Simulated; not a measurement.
Pm+, 60 electrons, occupied as [Xe] 4f5 6s1. Method: scalar-relativistic Kohn-Sham, r2SCAN, spin-polarised, spherical densities, finite nucleus; open shells are filled with parallel spins first (spin-orbit coupling, left out, can overturn this in heavy ions); meta-GGA in the generalised Kohn-Sham scheme; Fermi nuclear charge, rms radius 4.962 fm; computed with a radial shooting solver on a logarithmic mesh with Libxc functionals.

Radial electron density D(r) = 4 pi r^2 rho(r):

r (bohr),D(r) (e/bohr),spin D(r)
0.003332,21.99,0.00121
0.00391,27.29,0.00148
0.004552,33.12,0.00177
0.005341,40.04,0.00210
0.006218,47.24,0.00242
0.007297,55.17,0.00273
0.008495,62.65,0.00297
0.009969,69.88,0.00310
0.01161,75.51,0.00306
0.01362,79.46,0.00280
0.01586,80.88,0.00233
0.01861,79.87,0.00163
0.02166,77.06,0.000899
0.02542,73.48,0.000278
0.02959,71.29,0.000101
0.03473,72.29,0.000599
0.04043,77.51,0.00174
0.04744,87.02,0.00318
0.05523,97.37,0.00381
0.06481,105.3,0.00233
0.07545,106.4,-0.00177
0.08854,99.70,-0.00723
0.1031,89.11,-0.00779
0.121,80.37,0.00862
0.1408,79.74,0.0581
0.1653,86.66,0.170
0.1924,92.99,0.363
0.2258,89.61,0.692
0.2628,74.20,1.16
0.3084,52.80,1.85
0.3591,38.80,2.68
0.4214,36.46,3.63
0.4905,41.10,4.41
0.5756,43.06,4.90
0.6701,37.65,4.94
0.7864,27.39,4.61
0.9155,18.58,4.06
1.074,13.10,3.32
1.251,10.62,2.50
1.468,8.759,1.65
1.709,6.663,0.978
2.005,4.297,0.534
2.334,2.465,0.369
2.739,1.268,0.360
3.189,0.7143,0.387
3.742,0.4546,0.368
4.357,0.3056,0.287
5.113,0.1748,0.172
5.952,0.08194,0.0817
6.985,0.02743,0.0274
8.131,0.007037,0.00704
9.542,0.001155,0.00116
11.11,0.0001400,0.000140

D(r) has 4 maxima, at r = 0.0161, 0.0713, 0.200, 0.558 bohr, and minima at 0.0308, 0.132, 0.402 bohr, inside which lie 1.94, 11.17, 29.19 electrons.

Cost: the calculation behind this took 0.3 s (wall time) on one thread (processor not recorded).
